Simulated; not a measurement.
A set of 12 reactions (ligand exchange), with CCSD(T)/CBS values in kJ/mol:

```csv
reaction,ΔE
`N#[C][GeH3]` + `F[SiH]1CN1` → `F[SiH]1C[N]1[GeH3]` + `C#N`,-1.0
`OC1N[B]1[GeH3]` + `NB(O)F` → `OB(F)[NH][GeH3]` + `OC1BN1`,-3.4
`O=C(O)O[SiH2][SiH3]` + `NCF` → `FCN[SiH2][SiH3]` + `O=C(O)O`,43.8
`S=[CH][GeH3]` + `OC(O)=S` → `OC(=S)[O][GeH3]` + `C=S`,-44.4
`B[C](=C)[AlH][F]` + `CNCF` → `BN(C)CF` + `C=[CH][AlH][F]`,-126.8
`BCB(O)F` + `BNC` → `BN(B)C` + `CB(O)F`,-90.3
`C[SiH2]B(F)Cl` + HCl → `FB(Cl)Cl` + `C[SiH3]`,-93.0
`[Li][SH]` + CH₃SH → `[Li][S]C` + H₂S,25.9
`[F][SnH]([F])[O][SiH3]` + `[OH][GeH2][SiH3]` → `[SiH3][O][GeH2][SiH3]` + `[OH][SnH]([F])[F]`,-3.5
`CB(C)[SiH2]N` + `O[SiH2][SiH3]` → `N[SiH2]O[SiH2][SiH3]` + `CBC`,-161.7
`O[SiH](O)N[SiH2]F` + PH₃ → `F[SiH2]P` + `N[SiH](O)O`,62.8
`[SiH3][O][GaH][SH]` + `NC=O` → `O=CN[SiH3]` + `[OH][GaH][SH]`,50.6
```

Calculated with an electronic-structure code (gas phase, PBE0-D4/def2-TZVP geometries, no zero-point term in ΔE). CBS: MP2 limit from def2 TZ/QZ plus the TZ coupled-cluster correction, frozen cores. This one scheme is used for every species. Functionals use def2-TZVPP. B3LYP here is the variant with VWN-RPA as its local correlation; programs differ in this. Elements past krypton have def2 core potentials. For Ga, Ge, Li, Sn outer-core shells are correlated without core-valence functions, which leaves a few kJ/mol of doubt a bond. Scalar relativity is left out up to krypton. Each species was taken in one conformer, which may not be the lowest.

Question: Give the mean, mean absolute and largest difference (level minus CCSD(T)/CBS, kJ/mol) for: PBE-D4, r2SCAN-D4, PBE0-D4, B3LYP-D4, PBE, PBE0, MP2/def2-TZVPP, SCS-MP2/def2-TZVPP, CCSD/def2-TZVPP, HF/def2-QZVPP, MP2/def2-QZVPP, SCS-MP2/def2-QZVPP, MP2/CBS(def2), CCSD/CBS(def2). (Estimate.)

Answer: Computed: 
```tsv
level	mean	mean absolute	largest
PBE-D4	3.0	7.5	22.4
r2SCAN-D4	0.9	3.1	6.6
PBE0-D4	2.0	4.9	12.8
B3LYP-D4	-0.6	2.2	6.2
PBE	3.3	8.5	25.5
PBE0	2.3	6.0	15.6
MP2/def2-TZVPP	-2.4	3.4	-10.7
SCS-MP2/def2-TZVPP	-2.7	4.3	-9.8
CCSD/def2-TZVPP	-0.8	2.1	4.5
HF/def2-QZVPP	-3.1	10.8	-24.9
MP2/def2-QZVPP	-2.1	2.7	-9.3
SCS-MP2/def2-QZVPP	-2.4	3.8	-9.2
MP2/CBS(def2)	-1.8	2.3	-8.4
CCSD/CBS(def2)	-0.2	1.1	-2.9
```

The largest T1 diagnostic in the set is 0.016, for `C=S` (customary mark 0.02).

CCSD(T)/CBS is a level of theory with its own doubt, and the functionals carry their triple-zeta basis error, so these figures describe this set and don't rank the functionals.

Wall times of runs on species here (2 to 15 atoms): PBE-D4/def2-TZVPP single point (48 runs), 0.2 to 14 s each on 2 to 4 threads, plus one NVIDIA H100 GPU for 3 of the runs; r2SCAN-D4/def2-TZVPP single point (48 runs), 0.45 to 17 s each on 2 to 4 threads, plus one NVIDIA H100 GPU for 3 of the runs; MP2/def2-QZVPP single point (34 runs), 3.3 to 37 s each on 2 to 4 threads, plus one NVIDIA H100 GPU for 3 of the runs; PBE0-D4/def2-TZVP vibrational analysis (37 runs), 1.5 s to 3.1 min each on 2 to 4 threads, plus one NVIDIA H100 GPU for one of the runs. They ran on various AMD EPYC, Arm Neoverse and Intel Xeon processors (where recorded). Some hosts and some GPUs were shared, and the program was a development build.
